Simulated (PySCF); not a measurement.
Screening by computed properties: pick the candidate that meets the target.

Each SMILES stands for a single optimised conformer of the isolated species, non-relativistic unless stated. Electronic properties by PySCF.

Dipoles, sizes and rotational constants follow the conformer. The torsions of the flexible species, by atom-mapped SMILES:
- `[CH3:1][O:2][Si@:3]([OH:4])([SiH3:5])[SiH2:6][SiH3:7]`: C1–O2–Si3–O4 62°, O2–Si3–Si6–Si7 -29°, H–O4–Si3–O2 56°
- `[CH2:1]=[CH:2]/[C:3]([CH3:4])=[N:5]/[N:6]=[CH:7]\[CH2:8][CH3:9]`: C1–C2–C3–C4 3°, C3–N5–N6–C7 -102°, N6–C7–C8–C9 122°
- `[cH:1]1[cH:2][o:3][c:4]([SiH:5]2[SiH2:6][CH2:7][SiH2:8]2)[cH:9]1`: O3–C4–Si5–Si6 46°
- `[CH3:1][O:2][CH2:3][P:4]([CH3:5])[CH2:6][SiH3:7]`: C1–O2–C3–P4 -73°, O2–C3–P4–C5 -170°, C3–P4–C6–Si7 57°

Task: Wanted: dipole moment above 1.7 D (PBE0/pcSseg-1) and HOMO–LUMO gap below 5.5 eV (PBE0/pcSseg-1), at GFN2-xTB geometries. Which candidate meets both?
A. `COCP(C)C[SiH3]`
B. `CO[Si@](O)([SiH3])[SiH2][SiH3]`
C. `c1coc([SiH]2[SiH2]C[SiH2]2)c1`
D. `C=C/C(C)=N/N=C\CC`

Result: D. Computed values:
| species | dipole moment | HOMO–LUMO gap |
| --- | --- | --- |
| c1coc([SiH]2[SiH2]C[SiH2]2)c1 | 0.78 D | 5.63 eV |
| CO[Si@](O)([SiH3])[SiH2][SiH3] | 1.58 D | 6.59 eV |
| COCP(C)C[SiH3] | 1.73 D | 7.40 eV |
| C=C/C(C)=N/N=C\CC | 2.30 D | 5.40 eV |

Cost: 4 timed runs behind this (PBE0/pcSseg-1 NMR shielding; inputs of 19 to 21 atoms) took 29 s to 1.8 min of wall time each, on one thread of Arm Neoverse N1 or Intel Xeon 6975P-C (where recorded). Some hosts were shared with other jobs, which can slow a run.
